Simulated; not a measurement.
Reactions of BFH₂S (`FBS`).

Isolated molecules relaxed with PBE0-D4/def2-TZVP; ΔE leaves out vibrations. CCSD(T)/CBS is the MP2 limit (def2-TZVPP, def2-QZVPP) plus CCSD(T) − MP2 in def2-TZVPP, frozen cores. This one scheme is used for every species. Functionals use def2-TZVPP. One conformer a species, not always the lowest. Close contacts that the SMILES don't draw, and that count in the energies: F···Al 2.04 Å in `[OH][AlH][S]BF`.

```
                                        reaction  PBE-D4 (kJ/mol)  HF/CBS(def2) (kJ/mol)
           `FBS` + `N[SiH3]` → `FBN[SiH3]` + H₂S              -46                    -63
`FBS` + `[OH][AlH][SH]` → `[OH][AlH][S]BF` + H₂S               -7                      5
       `FBS` + `OC(F)(F)F` → `FBOC(F)(F)F` + H₂S              -37                    -65
                   `FBS` + CH₃NH₂ → `CNBS` + H–F                2                     25
                     `FBS` + `BO` → `BOBF` + H₂S              -27                    -67
`FBS` + `[OH][AlH][Cl]` → `SB[O][AlH][Cl]` + H–F                9                      8
        `FBS` + `C[SiH2]F` → `C[SiH](F)BS` + H–F              133                    178
                       `FBS` + H₂S → `SBS` + H–F               44                     79
```

Q: Give the CCSD(T)/CBS values in the same order. (Best estimate.)

A: the program gave: -55, -14, -50, 1, -43, 2, 139, 48 kJ/mol.

Largest T1 diagnostic: 0.014, for `SBS`.

Wall-clock times of runs on species here (2 to 11 atoms): PBE-D4/def2-TZVPP single point (18 runs), 0.2 to 7.5 s each; PBE0-D4/def2-TZVP vibrational analysis (18 runs), 1.2 s to 3.2 min each. They ran on 2 to 4 threads of various AMD EPYC, Arm Neoverse and Intel Xeon processors (where recorded). Some hosts were shared, and the program was a development build.
